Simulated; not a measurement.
Isolated molecules relaxed with PBE0-D4/def2-TZVP; ΔE leaves out vibrations. CBS: MP2 limit from def2 TZ/QZ plus the TZ coupled-cluster correction, frozen cores. Functionals use def2-TZVPP. Each species was taken in one conformer, which may not be the lowest.

Consider the formal exchange of groups at the Si–S bond: `CCS[Si](O)(O)O` + `C[SiH](O)F` → `O[SiH](F)[Si](O)(O)O` + `CCSC`.

```
        level  ΔE (eV)
      ωB97X-V     1.44
MP2/CBS(def2)     1.59
```

Q: What does CCSD(T)/CBS give? (Estimate.)

A: Computed: +1.50 eV. The listed levels differ from it by -0.06, 0.09 eV.

Largest T1 diagnostic among the species: 0.012.

From PBE to PBE0 (25 % exact exchange), in def2-TZVPP and without D4, ΔE moves by +0.09 eV. The D4 term adds +0.04 eV with B3LYP and +0.02 eV with PBE0; it sums over pairs of atoms, weighted by their polarisabilities, and B3LYP, whose exchange is more repulsive, gets the larger term.

B3LYP here is the variant with VWN-RPA as its local correlation; programs differ in this.

CCSD(T)/CBS has its own doubt, a few kJ/mol and more with outer-core shells, so smaller differences from it don't rank the levels.

Wall times of runs on species here: PBE0-D4/def2-TZVP vibrational analysis (2 runs), 1.8 to 2.1 min each. They ran on 2 to 4 threads of Intel Xeon Platinum 8175M (where recorded). Some shared hosts; development build.
